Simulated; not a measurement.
A set of 12 reactions (isomerisation), with CCSD(T)/CBS values in kJ/mol:

```json
{"reaction": "`CC1(Br)CO1` → `OC/C=C/Br`", "ΔE": "-24.5"}
{"reaction": "`NC1=C([SiH2]F)N1` → `CN1C=N[SiH]1F`", "ΔE": "-272.9"}
{"reaction": "`CCCCCCCC(C)=O` → `CC(C)CC(=O)CC(C)C`", "ΔE": "-15.5"}
{"reaction": "`[CH3][Zn][SiH2]N` → `C[SiH2][Zn][NH2]`", "ΔE": "-1.8"}
{"reaction": "`N[SiH2]CS` → `[SiH3]NCS`", "ΔE": "75.9"}
{"reaction": "`C[Si]1(N)CO1` → `CN(C)[Si]O`", "ΔE": "12.5"}
{"reaction": "`CNB[SiH2]C` → `CCBN[SiH3]`", "ΔE": "-81.0"}
{"reaction": "`N[SiH2]CS` → `CN[SiH2]S`", "ΔE": "-34.8"}
{"reaction": "`[OH][Ge]([OH])([F])[SiH3]` → `O[SiH](F)[O][GeH3]`", "ΔE": "-240.1"}
{"reaction": "`CCC(CC)(CC)CC` → `CC(C)(C)CC(C)(C)C`", "ΔE": "-3.5"}
{"reaction": "`C[Si]1(N)CO1` → `CN1C[SiH]1O`", "ΔE": "73.2"}
{"reaction": "`[CH3][GeH]([NH2])[SiH3]` → `C[SiH](N)[GeH3]`", "ΔE": "-56.1"}
```

Program: an electronic-structure code. Geometries: PBE0-D4/def2-TZVP. ΔE: electronic, gas phase. CCSD(T)/CBS is the MP2 limit (def2-TZVPP, def2-QZVPP) plus CCSD(T) − MP2 in def2-TZVPP, frozen cores. Functionals use def2-TZVPP. B3LYP here is the variant with VWN-RPA as its local correlation; programs differ in this. For Br, Ge outer-core shells are correlated without core-valence functions, which leaves a few kJ/mol of doubt a bond. Scalar relativity is left out up to krypton. Each species was taken in one conformer, which may not be the lowest.

Task: Give the mean, mean absolute and largest difference (level minus CCSD(T)/CBS, kJ/mol) for: r2SCAN-D4, PBE0-D4, B3LYP-D4, ωB97M-V, B2PLYP, r2SCAN, PBE0, HF/def2-TZVPP, MP2/def2-TZVPP, SCS-MP2/def2-TZVPP, CCSD/def2-TZVPP, CCSD(T)/def2-TZVPP, MP2/def2-QZVPP, HF/CBS(def2). (Best estimate.)

Result: Computed: 
```csv
level,mean,mean absolute,largest
r2SCAN-D4,4.3,5.8,15.8
PBE0-D4,4.7,6.5,19.4
B3LYP-D4,0.5,5.3,14.0
ωB97M-V,0.8,2.4,7.6
B2PLYP,0.0,2.6,6.0
r2SCAN,4.3,5.9,16.3
PBE0,4.9,7.0,19.7
HF/def2-TZVPP,-7.3,10.7,-26.2
MP2/def2-TZVPP,-0.2,3.6,10.0
SCS-MP2/def2-TZVPP,-1.3,3.6,-7.3
CCSD/def2-TZVPP,-1.4,2.7,-5.9
CCSD(T)/def2-TZVPP,-0.4,2.5,-6.3
MP2/def2-QZVPP,-0.2,3.9,9.1
HF/CBS(def2),-8.1,11.2,-30.9
```

The largest T1 diagnostic in the set is 0.014, for `C[SiH2][Zn][NH2]` (customary mark 0.02).

CCSD(T)/CBS is a level of theory with its own doubt, and the functionals carry their triple-zeta basis error, so these figures describe this set and don't rank the functionals.

Wall-clock times of runs on species here (10 to 29 atoms): PBE0-D4/def2-TZVPP single point (22 runs), 1 to 10 s each on 4 to 5 threads, plus one NVIDIA H100 GPU for 4 of the runs; B97M-V/def2-TZVPP single point (19 runs), 2.4 to 15 s each on 4 to 5 threads, plus one NVIDIA H100 GPU for 4 of the runs; MP2/def2-QZVPP single point (20 runs), 6.5 to 46 s each on 4 to 5 threads, plus one NVIDIA H100 GPU for 4 of the runs; CCSD(T)/def2-TZVPP single point (20 runs), 25 s to 6.9 min each on 4 to 5 threads, plus one NVIDIA H100 GPU for 4 of the runs. They ran on various AMD EPYC, Arm Neoverse and Intel Xeon processors (where recorded). Some hosts and some GPUs were shared, and the program was a development build.
